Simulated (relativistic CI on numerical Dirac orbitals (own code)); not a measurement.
## Es XL: computed level list

Method of calculation: Dirac-Coulomb-Breit CI, KLI orbitals optimised for each configuration, model QED, unscaled Slater integrals (own radial code, finite nucleus).

CI space (outside the closed core [Ar] 3d10 4s2): 4p6 4d10 4f14, 4p6 4d10 4f13 5s, 4p6 4d10 4f12 5s2, 4p6 4d10 4f13 5p, 4p6 4d10 4f12 5s 5p, 4p6 4d10 4f13 5d, 4p6 4d10 4f12 5p2, 4p6 4d10 4f12 5s 5d, 4p6 4d9 4f14 5s, 4p6 4d9 4f13 5s2, 4p6 4d10 4f12 5p 5d, 4p6 4d10 4f13 5f, 4p6 4d9 4f13 5s 5p, 4p6 4d9 4f14 5p, 4p6 4d10 4f13 6s, 4p6 4d10 4f12 5d2, 4p6 4d10 4f13 5g, 4p6 4d9 4f13 5p2, 4p6 4d10 4f13 6p, 4p6 4d9 4f13 5s 5d, 4p6 4d8 4f14 5s2, 4p6 4d9 4f14 5d, 4p5 4d10 4f13 5s2, 4p6 4d10 4f13 6d, 4p6 4d9 4f13 5p 5d, 4p5 4d10 4f14 5s, 4p6 4d8 4f14 5s 5p, 4p6 4d10 4f13 6f, 4p5 4d10 4f13 5s 5p, 4p6 4d10 4f13 7s, 4p6 4d9 4f14 5f, 4p6 4d9 4f13 5d2, 4p6 4d10 4f13 7p, 4p6 4d8 4f14 5p2, 4p6 4d8 4f14 5s 5d, 4p5 4d10 4f13 5p2. Levels of other configurations are missing.

```
No.        Configuration  Term  J   E (eV)   %  Landé g           jj configuration (%)
 41  4p6 4d10 4f12 5s 5p   3F°  4  586.117  24    1.100          4f7/2^6 5s 5p1/2 (99)
 42   4f12(1D) 5s<2D> 5p   3D°  2  586.369  27    1.077          4f7/2^6 5s 5p1/2 (97)
 43     4p6 4d10 4f13 5d   3G°  4  586.710  45    1.068             4f7/2^7 5d3/2 (99)
 44   4f12(1D) 5s<2D> 5p   3D°  1  592.026  43    0.852          4f7/2^6 5s 5p1/2 (95)
 45   4f12(1D) 5s<2D> 5p   3F°  3  592.337  28    1.166          4f7/2^6 5s 5p1/2 (97)
 46   4f12(1D) 5s<2D> 5p   3F°  2  592.444  26    1.063          4f7/2^6 5s 5p1/2 (96)
 47   4f12(3H) 5s<4H> 5p   5I°  5  596.001  28    1.021  4f5/2^5 4f7/2^7 5s 5p1/2 (99)
 48   4f12(1S) 5s<2S> 5p   3P°  0  596.721  56                   4f7/2^6 5s 5p1/2 (95)
 49   4f12(1G) 5s<2G> 5p   3G°  4  597.758  23    1.029  4f5/2^5 4f7/2^7 5s 5p1/2 (99)
 50   4f12(3F) 5s<4F> 5p   5G°  3  598.430  27    1.091  4f5/2^5 4f7/2^7 5s 5p1/2 (99)
 51     4p6 4d10 4f13 5d   3P°  1  601.726  42    1.109     4f5/2^5 4f7/2^8 5d3/2 (61)
 52   4f12(3H) 5s<4H> 5p   5I°  6  601.800  31    1.076  4f5/2^5 4f7/2^7 5s 5p1/2 (99)
 53     4p6 4d10 4f13 5d   3H°  4  601.894  86    0.831     4f5/2^5 4f7/2^8 5d3/2 (99)
 54   4f12(3H) 5s<4H> 5p   3H°  5  601.930  25    1.043  4f5/2^5 4f7/2^7 5s 5p1/2 (98)
 55  4p6 4d10 4f12 5s 5p   3G°  4  602.825  26    0.979  4f5/2^5 4f7/2^7 5s 5p1/2 (98)
 56   4f12(1S) 5s<2S> 5p   3P°  1  602.825  31    1.323          4f7/2^6 5s 5p1/2 (76)
 57     4p6 4d10 4f13 5d   3F°  2  603.078  29    1.000     4f5/2^5 4f7/2^8 5d3/2 (48)
 58     4p6 4d10 4f13 5d   3F°  2  603.177  30    0.975     4f5/2^5 4f7/2^8 5d3/2 (49)
 59   4f12(3F) 5s<4F> 5p   3G°  5  604.115  27    1.094  4f5/2^5 4f7/2^7 5s 5p1/2 (99)
 60  4p6 4d10 4f12 5s 5p   3F°  4  604.156  20    1.022  4f5/2^5 4f7/2^7 5s 5p1/2 (98)
 61   4f12(3H) 5s<4H> 5p   3G°  3  604.650  25    0.982  4f5/2^5 4f7/2^7 5s 5p1/2 (94)
 62   4f12(3F) 5s<4F> 5p   5G°  4  604.830  31    1.159  4f5/2^5 4f7/2^7 5s 5p1/2 (98)
 63   4f12(3F) 5s<2F> 5p   3G°  3  604.981  27    1.045  4f5/2^5 4f7/2^7 5s 5p1/2 (94)
 64     4p6 4d10 4f13 5d   3G°  3  605.433  64    0.855     4f5/2^5 4f7/2^8 5d3/2 (90)
 65   4f12(3F) 5s<2F> 5p   3F°  2  605.834  21    1.082  4f5/2^5 4f7/2^7 5s 5p1/2 (71)
 66     4p6 4d10 4f13 5d   3H°  6  605.848  71    1.119             4f7/2^7 5d5/2 (71)
 67   4f12(1I) 5s<2I> 5p   3K°  6  606.487  31    1.033  4f5/2^5 4f7/2^7 5s 5p1/2 (70)
 68     4p6 4d10 4f13 5d   1D°  2  606.919  45    1.090             4f7/2^7 5d5/2 (71)
 69   4f12(3P) 5s<4P> 5p   5D°  1  607.474  38    1.654  4f5/2^5 4f7/2^7 5s 5p1/2 (98)
 70     4p6 4d10 4f13 5d   1F°  3  609.123  45    1.144             4f7/2^7 5d5/2 (91)
```

Energies count from the lowest computed level; ° marks odd parity. Percentages are summed over parent terms; the parents shown are those of the largest component, closed shells are left out there, and <> holds an intermediate term. Filled j subshells are mostly left out of the jj labels.

The mean weight of the leading LS term, summed over parents, in these 30 levels is 36 %, and that of the leading jj configuration (from the same eigenvectors) 88 %, so jj coupling describes them better and the LS labels are nominal.

At this charge energies of transitions that change n are usually good to better than 1 %, and those within a shell (Δn = 0) to a few per cent.

LS names give the leading component of a level, which can be under half, so a name can repeat, a term be missing and a line seem to break the LS rules.

The calculation behind this took 5.1 s of wall time on one thread (processor not recorded).
